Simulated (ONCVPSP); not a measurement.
**Ra, ONCV: configuration errors across variants**

* Element: radium
* Generator: ONCVPSP 4.0.1
* Type: optimised norm-conserving Vanderbilt (ONCV)
* Functional: LDA (Perdew-Zunger)
* Relativity: scalar-relativistic
* Frozen core: [Xe] 4f14 5d10
* Valence charge: 10
* Reference configuration: 6s2 6p6 7s1.75 7p0.25
* Partial waves: 6s+7s: rc 3.20 bohr, ncon 3, nbas 7, qcut 4.2 1/bohr, 2 projectors; 6p+7p: rc 3.55 bohr, ncon 5, nbas 8, qcut 3.5 1/bohr, 2 projectors; d scattering state at 0.04 Ha: rc 2.90 bohr, ncon 5, nbas 9, qcut 3.6 1/bohr, 2 projectors, debl 3.6 Ha
* Local potential: polynomial inside 2.75 bohr (lpopt 5, dvloc0 0 Ha)
* Core correction: Teter function, fcfact 5.25, rcfact 1.3

In the d channel the program set the typed energies aside and used 0.050, 3.650 Ha.

All-electron excitation energies from the reference (eV): (1) 6s2 6p6 7s2 7p0 -0.595; (2) 6s2 6p6 7s1 7p0 5.051; (3) 6s2 6p6 7s0 7p0 15.407; (4) 6s2 6p6 7s0 7p1 8.236.

Errors AE − PS in meV (a dash: test not solved or not reliable):

| change | (1) | (2) | (3) | (4) | bound ghosts | GHOST(+) flags above zero |
| --- | --- | --- | --- | --- | --- | --- |
| base | -0.1 | -1.4 | -6.4 | -3.6 | none | s |
| p: qcut 2 | -0.1 | -1.5 | -7.9 | -4.5 | none | s |
| p: qcut 2.5 | 0.0 | -1.4 | -7.0 | -4.1 | none | s, p |
| p: qcut 2.9 | -0.1 | -1.4 | -6.6 | -3.7 | none | s |
| p: qcut 3.2 | -0.1 | -1.4 | -6.4 | -3.6 | none | s |
| p: qcut 3.6 | -0.1 | -1.4 | -6.4 | -3.6 | none | s |
| p: qcut 3.8 | -0.1 | -1.4 | -6.5 | -3.7 | none | s |
| p: qcut 4.6 | -0.1 | -1.4 | -6.9 | -4.1 | none | s |
| p: qcut 4.9 | -0.1 | -1.4 | -7.1 | -4.3 | none | s |
| p: qcut 5.3 | -0.1 | -1.4 | -7.5 | -4.5 | none | s |

Task: Give the same row for: p: qcut 4.2.

Result: -0.1, -1.4, -6.7, -3.8; bound ghosts: none; GHOST(+) flags above zero: s.

Run times: 9 timed runs behind this needed 6.3 to 6.4 s of wall time each (median 6.3 s), on one thread (processor not recorded).
